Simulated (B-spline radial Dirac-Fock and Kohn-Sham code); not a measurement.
Photoemission from Sg at 9770 eV, detector at θ = 54.7°, φ = 180°

System: the free seaborgium atom, configuration [Rn] 5f14 6d4 7s2 (predicted ground configuration). Method: Dirac-Hartree-Slater photoionisation with a Latter tail; cross sections with all multipoles, angular parameters from the dipole term and its interference with E2. Computed with a radial B-spline solver. Thresholds are orbital energies of the model. For linearly polarised light dσ/dΩ = σ/(4π) [1 + β P₂(cos θ) + (δ + γ cos²θ) sin θ cos φ], with θ from the polarisation vector and φ the angle between the beam and the projection of the electron momentum on the plane normal to the polarisation. The dipole factor is 1 + βP₂ and the non-dipole term is the rest of the bracket. Open shells are filled statistically over j.

```csv
subshell,threshold (eV),σ (kb),β,γ,δ,dipole factor,non-dipole term,dσ/dΩ (kb/sr)
3s,8699.2,5.51,1.40,2.02,0.005,1.001,-0.554,0.196
3p1/2,8263.7,8.32,1.20,0.82,0.080,1.001,-0.290,0.471
3p3/2,6339.1,21.8,1.38,-0.04,0.019,1.001,-0.005,1.73
3d3/2,5644.8,24.0,1.18,0.06,0.119,1.001,-0.113,1.70
3d5/2,5292.6,30.0,1.25,0.33,0.103,1.001,-0.174,1.97
4s,2413.6,2.03,1.55,0.52,-0.013,1.001,-0.132,0.141
4p1/2,2202.9,2.78,1.67,0.04,-0.023,1.001,+0.007,0.223
4p3/2,1664.2,6.07,1.67,-0.02,0.024,1.001,-0.014,0.477
4d3/2,1330.6,5.15,1.43,0.62,0.108,1.001,-0.257,0.305
4d5/2,1238.3,6.47,1.33,0.81,0.099,1.001,-0.302,0.360
4f5/2,797.8,1.54,0.97,1.45,0.309,1.001,-0.647,0.0435
4f7/2,771.0,1.82,0.91,1.49,0.318,1.001,-0.665,0.0488
5s,590.8,0.635,1.58,0.33,-0.015,1.001,-0.077,0.0467
5p1/2,499.1,0.811,1.71,0.03,-0.022,1.002,+0.010,0.0653
5p3/2,351.3,1.65,1.71,0.03,0.026,1.002,-0.030,0.127
5d3/2,216.3,1.18,1.47,0.72,0.102,1.001,-0.279,0.0680
5d5/2,194.6,1.46,1.34,0.89,0.097,1.001,-0.322,0.0790
5f5/2,39.44,0.255,0.96,1.46,0.300,1.001,-0.644,0.00725
5f7/2,35.47,0.295,0.90,1.50,0.310,1.001,-0.662,0.00796
6s,96.06,0.143,1.59,0.28,-0.015,1.001,-0.065,0.0106
6p1/2,65.76,0.158,1.72,0.03,-0.021,1.002,+0.009,0.0127
6p3/2,39.22,0.272,1.72,0.05,0.026,1.002,-0.034,0.0210
6d3/2,7.11,0.0376,1.47,0.74,0.101,1.001,-0.283,0.00215
6d5/2,5.48,0.0407,1.34,0.91,0.096,1.001,-0.325,0.00219
7s,8.62,0.0149,1.59,0.28,-0.015,1.001,-0.063,0.00112
```
